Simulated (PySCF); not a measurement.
**Electric field gradients of `[O+]#[C-]->[W](<-[C-]#[O+])(<-[C-]#[O+])(<-[C-]#[O+])(<-[C-]#[O+])<-[C-]#[O+]`, C₆O₆W**

Bonds: W1-C2 2.010 Å, W1-C4 2.010 Å, W1-C6 2.011 Å, W1-C8 2.010 Å, W1-C10 2.010 Å, W1-C12 2.010 Å, C2-O3 1.137 Å, C4-O5 1.137 Å, C6-O7 1.137 Å, C8-O9 1.137 Å, C10-O11 1.137 Å, C12-O13 1.137 Å.

Level of theory for the field gradients with picture change: B3LYP/pcJ-1 (dyall-v2z on W), 2c X2C, spin–orbit coupling included (SNSO), isolated molecule, finite nuclei, GFN2-xTB geometry (PySCF 2.14 with density-fitted X2C routines). The geometry comes from tight binding, so the shape of the complex may be an artefact.

Quadrupole moments (barn): 17O -0.02558.

Question: Give Vzz, the asymmetry η and eQq/h.

Answer: 
```
nucleus                atoms  Vzz (au)     η  eQq/h (MHz)
    17O  O3/O5/O7/O9/O11/O13    -0.283  0.00         1.70
```

Run time: the B3LYP/pcJ-1 W:dyall-v2z NMR shielding run behind this (13 atoms in its input) took 17 min (wall time) on 2 threads of Intel Xeon 6975P-C, with a peak memory of 4.5 GiB. The host was shared with other jobs.
